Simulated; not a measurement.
Consider the ligand exchange at the Si–Cl bond: `C=N[SiH2]Cl` + HBr → `C=N[SiH2]Br` + HCl.

Calculated with an electronic-structure code (gas phase, PBE0-D4/def2-TZVP geometries, no zero-point term in ΔE). CCSD(T)/CBS adds triple-zeta CCSD(T) − MP2 to the extrapolated MP2 energy (def2 sets, frozen cores). This one scheme is used for every species. Functionals use def2-TZVPP. For Br outer-core shells are correlated without core-valence functions, which leaves a few kJ/mol of doubt a bond. Scalar relativity is left out up to krypton. Each species was taken in one conformer, which may not be the lowest.

```csv
species,BHLYP-D4 energy (Eh)
`C=N[SiH2]Cl`,-845.01450
HBr,-2574.74895
`C=N[SiH2]Br`,-2958.94046
HCl,-460.81729
```

(1) Work out ΔE.

Largest T1 diagnostic among the species: 0.012.

## Answers

(1) ΔE = (-2958.94046) + (-460.81729) − (-845.01450) − (-2574.74895) = 0.00570 Eh = +0.16 eV. CCSD(T)/CBS gives +0.12 eV.

At CCSD(T), def2-SVP lies +0.06 eV from the extrapolated value and def2-TZVPP +0.01 eV. Leaving LDA and LC-ωPBE aside and taking each functional with its dispersion term where it has one, the values, not all of them listed here, spread over 0.05 eV, from PBE-QIDH to BLYP-D4.

Wall-clock times of runs on species here (2 to 8 atoms): BLYP-D4/def2-TZVPP single point (4 runs), 0.2 to 2.4 s each; PBE0-D4/def2-TZVP vibrational analysis (4 runs), 1.5 s to 2 min each. They ran on 2 to 4 threads of various AMD EPYC and Arm Neoverse processors (where recorded). Some hosts were shared, and the program was a development build.
